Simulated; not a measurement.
Program: an electronic-structure code.

Input file:

```yaml
crystal:
  periodic: [false, false, false]
  atoms:
    - { symbol: "N", position_ang: [-0.56, -2.0443, -1.6184] }
    - { symbol: Al, position_ang: [-0.111, -0.5717, -0.4691] }
    - { symbol: Si, position_ang: [1.4049, -0.9529, 1.2594] }
    - { symbol: C, position_ang: [-0.8301, 1.2618, -0.7281] }
    - { symbol: C, position_ang: [-0.3465, 2.2357, 0.2383] }
    - { symbol: S, position_ang: [-0.8794, 2.3704, 1.5864] }
    - { symbol: H, position_ang: [-1.6051, -2.1523, -1.4881] }
    - { symbol: H, position_ang: [-0.0816, -2.8378, -1.2899] }
    - { symbol: H, position_ang: [0.802, -0.6373, 2.6049] }
    - { symbol: H, position_ang: [2.6064, -0.0771, 1.1128] }
    - { symbol: H, position_ang: [1.8542, -2.3609, 1.2679] }
    - { symbol: H, position_ang: [-1.993, 1.2043, -0.6383] }
    - { symbol: H, position_ang: [-0.6872, 1.6012, -1.7682] }
    - { symbol: H, position_ang: [0.4134, 2.9316, -0.041] }
magnetization:
  spin_polarized: true
  initial_magnetization: 1
basis:
  gaussian: { orbitals: "6-31G" }
hamiltonian:
  xc: r2scanh
neb:
  order_check: false
  images: 5
  f_tol: 0.05
  max_iterations: 8
  final_atoms:
    - { symbol: "N", position_ang: [-0.56, -2.0443, -1.6184] }
    - { symbol: Al, position_ang: [-0.111, -0.5717, -0.4691] }
    - { symbol: Si, position_ang: [1.4049, -0.9529, 1.2594] }
    - { symbol: C, position_ang: [-0.8301, 1.2618, -0.7281] }
    - { symbol: C, position_ang: [-2.279, 1.35422, -0.63634] }
    - { symbol: S, position_ang: [-3.18219, 0.99993, -1.7218] }
    - { symbol: H, position_ang: [-1.6051, -2.1523, -1.4881] }
    - { symbol: H, position_ang: [-0.0816, -2.8378, -1.2899] }
    - { symbol: H, position_ang: [0.802, -0.6373, 2.6049] }
    - { symbol: H, position_ang: [2.6064, -0.0771, 1.1128] }
    - { symbol: H, position_ang: [1.8542, -2.3609, 1.2679] }
    - { symbol: H, position_ang: [-0.50736, 1.62425, -1.79026] }
    - { symbol: H, position_ang: [-0.32413, 1.98418, -0.06509] }
    - { symbol: H, position_ang: [-2.73346, 1.7385, 0.24997] }
  initial_path:
    images:
      - { positions_ang: [[-0.56, -2.0443, -1.6184], [-0.111, -0.5717, -0.4691], [1.4049, -0.9529, 1.2594], [-0.8301, 1.2618, -0.7281], [-0.3465, 2.2357, 0.2383], [-0.8794, 2.3704, 1.5864], [-1.6051, -2.1523, -1.4881], [-0.0816, -2.8378, -1.2899], [0.802, -0.6373, 2.6049], [2.6064, -0.0771, 1.1128], [1.8542, -2.3609, 1.2679], [-1.993, 1.2043, -0.6383], [-0.6872, 1.6012, -1.7682], [0.4134, 2.9316, -0.041]] }
      - { positions_ang: [[-0.67738097, -2.03321055, -1.50223218], [-0.07930224, -0.55957076, -0.45514958], [1.51181885, -0.97127302, 1.1887215], [-0.70862609, 1.29533038, -0.75357409], [-0.52625047, 2.19742385, 0.28007188], [-1.32873112, 2.26784808, 1.3662189], [-1.70849906, -2.0717452, -1.30762187], [-0.22559968, -2.83876307, -1.16812247], [1.01981302, -0.5745808, 2.54374884], [2.73794921, -0.18087987, 0.93406699], [1.88093395, -2.39596397, 1.23501614], [-1.77463652, 1.26092036, -0.95250183], [-0.34140726, 1.68820931, -1.63014526], [0.20691837, 2.88695526, 0.25010303]] }
      - { positions_ang: [[-0.79476194, -2.02212111, -1.38606435], [-0.04760449, -0.54744152, -0.44119916], [1.61873769, -0.98964604, 1.118043], [-0.58715217, 1.32886076, -0.77904819], [-0.70600094, 2.1591477, 0.32184375], [-1.77806224, 2.16529616, 1.1460378], [-1.81189812, -1.9911904, -1.12714374], [-0.36959935, -2.83972613, -1.04634493], [1.23762604, -0.5118616, 2.48259768], [2.86949843, -0.28465974, 0.75533398], [1.9076679, -2.43102794, 1.20213227], [-1.55627303, 1.31754072, -1.26670367], [0.00438547, 1.77521862, -1.49209051], [0.00043675, 2.84231052, 0.54120606]] }
      - { positions_ang: [[-0.9121429, -2.01103166, -1.26989653], [-0.01590673, -0.53531228, -0.42724874], [1.72565654, -1.00801906, 1.04736449], [-0.46567826, 1.36239115, -0.80452228], [-0.88575141, 2.12087155, 0.36361563], [-2.22739336, 2.06274424, 0.9258567], [-1.91529718, -1.9106356, -0.9466656], [-0.51359903, -2.8406892, -0.9245674], [1.45543906, -0.4491424, 2.42144652], [3.00104764, -0.38843961, 0.57660098], [1.93440185, -2.46609191, 1.16924841], [-1.33790955, 1.37416109, -1.5809055], [0.35017821, 1.86222793, -1.35403577], [-0.20604488, 2.79766578, 0.83230909]] }
      - { positions_ang: [[-0.79476194, -2.02212111, -1.38606435], [-0.04760449, -0.54744152, -0.44119916], [1.61873769, -0.98964604, 1.118043], [-0.58715217, 1.32886076, -0.77904819], [-1.35016761, 1.86532103, 0.03029709], [-2.5456589, 1.70847282, 0.04330447], [-1.81189812, -1.9911904, -1.12714374], [-0.36959935, -2.83972613, -1.04634493], [1.23762604, -0.5118616, 2.48259768], [2.86949843, -0.28465974, 0.75533398], [1.9076679, -2.43102794, 1.20213227], [-1.0610597, 1.45752406, -1.65069033], [0.12540881, 1.90287862, -0.92438718], [-1.04851658, 2.44461052, 0.63819606]] }
      - { positions_ang: [[-0.67738097, -2.03321055, -1.50223218], [-0.07930224, -0.55957076, -0.45514958], [1.51181885, -0.97127302, 1.1887215], [-0.70862609, 1.29533038, -0.75357409], [-1.8145838, 1.60977052, -0.30302146], [-2.86392445, 1.35420141, -0.83924777], [-1.70849906, -2.0717452, -1.30762187], [-0.22559968, -2.83876307, -1.16812247], [1.01981302, -0.5745808, 2.54374884], [2.73794921, -0.18087987, 0.93406699], [1.88093395, -2.39596397, 1.23501614], [-0.78420985, 1.54088703, -1.72047517], [-0.0993606, 1.94352931, -0.49473859], [-1.89098829, 2.09155526, 0.44408303]] }
      - { positions_ang: [[-0.56, -2.0443, -1.6184], [-0.111, -0.5717, -0.4691], [1.4049, -0.9529, 1.2594], [-0.8301, 1.2618, -0.7281], [-2.279, 1.35422, -0.63634], [-3.18219, 0.99993, -1.7218], [-1.6051, -2.1523, -1.4881], [-0.0816, -2.8378, -1.2899], [0.802, -0.6373, 2.6049], [2.6064, -0.0771, 1.1128], [1.8542, -2.3609, 1.2679], [-0.50736, 1.62425, -1.79026], [-0.32413, 1.98418, -0.06509], [-2.73346, 1.7385, 0.24997]] }
```

Launched with:

```bash
$ dft run input.yaml --threads 2 --pin off --max-ram 3072MiB --backend cpu --events-out ev --progress --plain --runs-dir out
```

Task: Does this input run?

Result: The input was rejected before any iteration.

```
Error: a molecule whose nuclei and cores have a total charge of 70 cannot have a net charge of 0 together with 1 unpaired electrons
```

Timing: the r2SCANh/6-31G path search behind this (14 atoms in its input) lasted 0.03 s of wall time on 2 threads of Arm Neoverse V2. The host was shared with other jobs. The program was a development build.
